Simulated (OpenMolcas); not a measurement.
## OpenMolcas run: Pa IV

Input:

```
&GATEWAY
Coord
1

Pa 0.0 0.0 0.0
Basis=ANO-RCC-VTZP
Group=XYZ
NoMove
AngMom=0.0 0.0 0.0
AMFI
&SEWARD
* reference wave functions (RASSCF and RASSI steps not shown): 2 electrons in 7 orbitals (5f)
>>> COPY JOB001 $Project.JobIph
&CASPT2
Multistate=21 1 2 3 4 5 6 7 8 9 10 11 12 13 14 15 16 17 18 19 20 21
Frozen=15 19
IPEA=0.25
Imaginary=0.1
MaxIter=60
WThr=0.0 0.3 0.05
PrWF=0.5
NoMix
>>> COPY JOB002 $Project.JobIph
&CASPT2
Multistate=28 1 2 3 4 5 6 7 8 9 10 11 12 13 14 15 16 17 18 19 20 21 22
23 24 25 26 27 28
Frozen=15 19
IPEA=0.25
Imaginary=0.1
MaxIter=60
WThr=0.0 0.3 0.05
PrWF=0.5
NoMix
```

Launched by
```bash
OMP_NUM_THREADS=1 MOLCAS_MEM=2252 MOLCAS_PROJECT=a pymolcas a.inp > a.log  # once for each step of the input, in one work folder
```

Output, cut to the results:

```
--- CASPT2 ---
Orbital specifications:
      -----------------------

      Symmetry species                           1   2
                                                ag  au
      Frozen orbitals                           15  19
      Inactive orbitals                          6   3
      Active orbitals                            0   7
      Secondary orbitals                        36  34
      Deleted orbitals                           0   0
      Number of basis functions                 57  63
Type of calculation                        MS-CASPT2
      Fock operator                              state-specific
      IPEA shift                                 0.25
      Real shift                                 0.00
      Imaginary shift                            0.10
      The input orbitals will be transformed to quasi-canonical
Reference energy:      -27176.4957858268
      E2 (Non-variational):      -0.7140224598
      Shift correction:          -0.0003286925
      E2 (Variational):          -0.7143511523
      Total energy:          -27177.2101369791
      Residual norm:              0.0000002085
      Reference weight:           0.88702
      Contributions to the CASPT2 correlation energy
      Active & Virtual Only:         -0.0055966810
      One Inactive Excited:          -0.1630186231
      Two Inactive Excited:          -0.5454071558
Reference energy:      -27176.4957858268
      E2 (Non-variational):      -0.7138127253
      Shift correction:          -0.0003272116
      E2 (Variational):          -0.7141399370
      Total energy:          -27177.2099257638
      Residual norm:              0.0000001985
      Reference weight:           0.88717
      Contributions to the CASPT2 correlation energy
      Active & Virtual Only:         -0.0055985823
      One Inactive Excited:          -0.1628135772
      Two Inactive Excited:          -0.5454005658
::    CASPT2 Root  1     Total energy: -27177.21013698
::    CASPT2 Root  2     Total energy: -27177.20992576
::    CASPT2 Root  3     Total energy: -27177.20987309
::    CASPT2 Root  4     Total energy: -27177.20992630
::    CASPT2 Root  5     Total energy: -27177.20983432
::    CASPT2 Root  6     Total energy: -27177.20992658
::    CASPT2 Root  7     Total energy: -27177.21002095
::    CASPT2 Root  8     Total energy: -27177.20984032
::    CASPT2 Root  9     Total energy: -27177.20973023
::    CASPT2 Root 10     Total energy: -27177.20979969
::    CASPT2 Root 11     Total energy: -27177.21003606
::    CASPT2 Root 12     Total energy: -27177.19662946
::    CASPT2 Root 13     Total energy: -27177.19670012
::    CASPT2 Root 14     Total energy: -27177.19664310
::    CASPT2 Root 15     Total energy: -27177.19671439
::    CASPT2 Root 16     Total energy: -27177.19665846
::    CASPT2 Root 17     Total energy: -27177.19668852
::    CASPT2 Root 18     Total energy: -27177.19667437
::    CASPT2 Root 19     Total energy: -27177.15468459
::    CASPT2 Root 20     Total energy: -27177.15468444
::    CASPT2 Root 21     Total energy: -27177.15468462
::    MS-CASPT2 Root  1     Total energy: -27177.21156419
::    MS-CASPT2 Root  2     Total energy: -27177.21095870
::    MS-CASPT2 Root  3     Total energy: -27177.21054106
::    MS-CASPT2 Root  4     Total energy: -27177.21033739
::    MS-CASPT2 Root  5     Total energy: -27177.21014390
::    MS-CASPT2 Root  6     Total energy: -27177.20999655
::    MS-CASPT2 Root  7     Total energy: -27177.20973758
::    MS-CASPT2 Root  8     Total energy: -27177.20956372
::    MS-CASPT2 Root  9     Total energy: -27177.20922854
--- CASPT2 ---
Orbital specifications:
      -----------------------

      Symmetry species                           1   2
                                                ag  au
      Frozen orbitals                           15  19
      Inactive orbitals                          6   3
      Active orbitals                            0   7
      Secondary orbitals                        36  34
      Deleted orbitals                           0   0
      Number of basis functions                 57  63
Type of calculation                        MS-CASPT2
      Fock operator                              state-specific
      IPEA shift                                 0.25
      Real shift                                 0.00
      Imaginary shift                            0.10
      The input orbitals will be transformed to quasi-canonical
Reference energy:      -27176.4732828571
      E2 (Non-variational):      -0.7215476627
      Shift correction:          -0.0021574992
      E2 (Variational):          -0.7237051619
      Total energy:          -27177.1969880190
      Residual norm:              0.0000002119
      Reference weight:           0.87139
      Contributions to the CASPT2 correlation energy
      Active & Virtual Only:         -0.0145131036
      One Inactive Excited:          -0.1597556646
      Two Inactive Excited:          -0.5472788945
Reference energy:      -27176.4732828570
      E2 (Non-variational):      -0.7218733889
      Shift correction:          -0.0024661018
      E2 (Variational):          -0.7243394907
      Total energy:          -27177.1976223477
      Residual norm:              0.0000002956
      Reference weight:           0.87382
      Contributions to the CASPT2 correlation energy
      Active & Virtual Only:         -0.0142901290
      One Inactive Excited:          -0.1601855597
      Two Inactive Excited:          -0.5473977002
::    CASPT2 Root  1     Total energy: -27177.19698802
::    CASPT2 Root  2     Total energy: -27177.19762235
::    CASPT2 Root  3     Total energy: -27177.19754936
::    CASPT2 Root  4     Total energy: -27177.19750155
::    CASPT2 Root  5     Total energy: -27177.19739841
::    CASPT2 Root  6     Total energy: -27177.19562427
::    CASPT2 Root  7     Total energy: -27177.19727540
::    CASPT2 Root  8     Total energy: -27177.19635994
::    CASPT2 Root  9     Total energy: -27177.19477796
...
```

Levels above the lowest, from the spin-orbit matrix with the single-state CASPT2 energies, averaged by term, on its diagonal:

```json
{"Configuration": "5f²", "Term": "³H", "J": "4", "E (eV)": "0.0000", "g": "0.827", "Term weight %": "87", "Second": "12 ¹G"}
{"Configuration": "5f²", "Term": "³F", "J": "2", "E (eV)": "0.474", "g": "0.729", "Term weight %": "82", "Second": "17 ¹D"}
{"Configuration": "5f²", "Term": "³H", "J": "5", "E (eV)": "0.635", "g": "1.033", "Term weight %": "100", "Second": ""}
{"Configuration": "5f²", "Term": "¹G", "J": "4", "E (eV)": "0.939", "g": "1.070", "Term weight %": "53", "Second": "37 ³F"}
{"Configuration": "5f²", "Term": "³F", "J": "3", "E (eV)": "0.995", "g": "1.084", "Term weight %": "100", "Second": ""}
{"Configuration": "5f²", "Term": "³H", "J": "6", "E (eV)": "1.189", "g": "1.161", "Term weight %": "96", "Second": "4 ¹I"}
{"Configuration": "5f²", "Term": "¹D", "J": "2", "E (eV)": "1.641", "g": "1.058", "Term weight %": "61", "Second": "22 ³P"}
{"Configuration": "5f²", "Term": "³F", "J": "4", "E (eV)": "1.683", "g": "1.153", "Term weight %": "63", "Second": "35 ¹G"}
{"Configuration": "5f²", "Term": "³P", "J": "0", "E (eV)": "1.892", "g": "", "Term weight %": "96", "Second": "4 ¹S"}
{"Configuration": "5f²", "Term": "³P", "J": "1", "E (eV)": "2.138", "g": "1.501", "Term weight %": "100", "Second": ""}
{"Configuration": "5f²", "Term": "¹I", "J": "6", "E (eV)": "2.460", "g": "1.006", "Term weight %": "96", "Second": "4 ³H"}
{"Configuration": "5f²", "Term": "³P", "J": "2", "E (eV)": "2.564", "g": "1.379", "Term weight %": "77", "Second": "22 ¹D"}
{"Configuration": "5f²", "Term": "¹S", "J": "0", "E (eV)": "5.299", "g": "", "Term weight %": "96", "Second": "4 ³P"}
```

CASPT2 does not keep the components of a term degenerate, so their means are used; among the terms shown or strongly mixed into the levels shown the widest spread is 1700 cm-1 (5f² ¹I). Over all roots computed the reference weight is 0.83 to 0.89; the roots of lowest weight are the least certain, and an intruder state may touch them. The CASPT2 spread within a term exceeds the gap to the next term for 5f² ¹G and 5f² ³F, 5f² ³P and 5f² ¹I, so the order of their levels is uncertain, and so are names and mixing where such terms share a J. Levels of configurations outside the active space are missing.

The CASPT2 steps took 100 s on 1 thread of Arm Neoverse N1 (shared host); the integral step is not counted.

The term weight is that of the spin-free term in the level, not the purity of its configuration.
